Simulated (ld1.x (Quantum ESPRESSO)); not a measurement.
# PBE ultrasoft dataset for chromium, scalar-relativistic all-electron reference.

Input for ld1.x (Quantum ESPRESSO) 7.5:

```
&input
   title='Cr', zed=24., rel=1, dft='PBE', iswitch=3,
   config='[Ar] 3d5 4s0 4p0 4f-2',
   nld=4, rlderiv=2.75, eminld=-6.0, emaxld=5.0, deld=0.02
 /
 &inputp
   pseudotype=3, tm=.true., lloc=-1, rcloc=1.85,
   nlcc=.true., rcore=1.20,
   file_pseudopw='Cr.UPF', file_wfcaegen='ae.wfc', file_wfcncgen='nc.wfc', file_beta='beta', file_chi='chi', file_wfcusgen='us.wfc'
 /
8
4S  1  0   0.00   0.00  2.00  2.55  0.0
4S  1  0   0.00   3.20  2.00  2.55  0.0
3P  2  1   6.00   0.00  1.30  1.40  0.0
4P  3  1   0.00   0.00  1.30  1.40  0.0
3D  3  2   5.00   0.00  1.55  2.10  0.0
3D  3  2   0.00   3.40  1.55  2.10  0.0
4F  4  3  -2.00   0.10  1.50  2.00  0.0
4F  4  3  -2.00   1.50  1.50  2.00  0.0
 &test
   configts(1)='3p6 3d5 4s0 4p0'
 /
```

Command:

```bash
ld1.x < Cr.in > Cr.out
```

Resulting log (shortened: banner, matrices, multipoles, cross overlaps and the repeated all-electron block are left out):

```
[... start of the log left out ...]
       r > 1.20 : true rho core
       r < 1.20 : rho core = a sin(br)/r    a=   2.04  b=   2.17

      Integrated core pseudo-charge :   1.54

      Wfc   4S  rcut= 2.008  Using Troullier-Martins method
      Wfc-us  4S rcutus= 2.578  Estimated cut-off energy=     6.68 Ry

      Wfc   4S  rcut= 2.008  Using Troullier-Martins method
      Wfc-us  4S rcutus= 2.578  Estimated cut-off energy=    15.29 Ry

      Wfc   3P  rcut= 1.313  Using Troullier-Martins method
      Wfc-us  3P rcutus= 1.415  Estimated cut-off energy=    41.26 Ry

      Wfc   4P  rcut= 1.313  Using Troullier-Martins method
      Wfc-us  4P rcutus= 1.415  Estimated cut-off energy=    73.32 Ry

      Wfc   3D  rcut= 1.564  Using Troullier-Martins method
      Wfc-us  3D rcutus= 2.111  Estimated cut-off energy=    26.09 Ry

      Wfc   3D  rcut= 1.564  Using Troullier-Martins method
      Wfc-us  3D rcutus= 2.111  Estimated cut-off energy=    26.06 Ry

      Wfc   4F  rcut= 1.487  Using Troullier-Martins method
      Wfc-us  4F rcutus= 2.008  Estimated cut-off energy=    34.72 Ry

      Wfc   4F  rcut= 1.487  Using Troullier-Martins method
      Wfc-us  4F rcutus= 2.008  Estimated cut-off energy=    35.91 Ry
           3        1184        1183   99.180970837213650

 %%%%%%%%%%%%%%%%%%%%%%%%%%%%%%%%%%%%%%%%%%%%%%%%%%%%%%%%%%%%%%%%%%%%%%%%%%%%%%
     Error in routine compute_chi (1):
     n is too large
 %%%%%%%%%%%%%%%%%%%%%%%%%%%%%%%%%%%%%%%%%%%%%%%%%%%%%%%%%%%%%%%%%%%%%%%%%%%%%%

     stopping ...
```

The run stopped because near the origin the numerical χ = (ε − T − V_loc)φ did not join its small-r series within 0.05 bohr.

The run took about 0.18 s on one core of a shared server CPU.
